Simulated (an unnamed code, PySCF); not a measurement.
Donor–acceptor adduct: BFH2 (SMILES BF) (first 4 atoms) with NH3 (SMILES N); geometry from B3LYP-D3(BJ)/def2-TZVP.
(charge 0, multiplicity 1):
```csv
atom,x (Å),y (Å),z (Å)
B,-0.1265,-0.3731,1.4373
F,0.9369,0.3792,0.9221
H,-1.2210,0.0935,1.2095
H,-0.0257,-1.5662,1.2531
N,0.0579,-0.1965,3.0941
H,0.0077,0.7869,3.3481
H,0.9651,-0.5522,3.3849
H,-0.6664,-0.7006,3.5976
```

Interaction energies are E(AB) − E(A) − E(B) at the monomers' geometry in the complex; basis-set methods are counterpoise corrected. Rows marked so take none.

Rows in 3-21G, 6-31G* carry no dispersion term and start afresh at each structure (6-31G* with six Cartesian d functions). MP2/6-31G* freezes PySCF's default core.

The values were computed with the unnamed code (Gaussian basis) for Hartree–Fock, density functionals and correlated methods; PySCF for 3-21G rows, 6-31G* rows, M06-2X, the dispersion terms. Values without a source in brackets are computed.

```csv
level,interaction energy (kcal/mol)
HF/3-21G (no counterpoise),-47.96
SVWN5/def2-TZVPPD,-48.06
BLYP/def2-TZVPPD,-31.07
r2SCAN/def2-TZVPPD,-39.62
B3LYP/3-21G (no counterpoise),-50.59
M06-2X/def2-TZVPPD,-39.17
CAM-B3LYP/def2-TZVPPD,-37.50
CAM-B3LYP-D4/def2-TZVPPD,___
MP2/6-31G*,___
```

Q: Some entries are withheld; supply them.

A: 
- CAM-B3LYP-D4/def2-TZVPPD, interaction energy (kcal/mol): -38.40
- MP2/6-31G*, interaction energy (kcal/mol): -33.64

The unnamed code is a quantum-chemistry and plane-wave program.
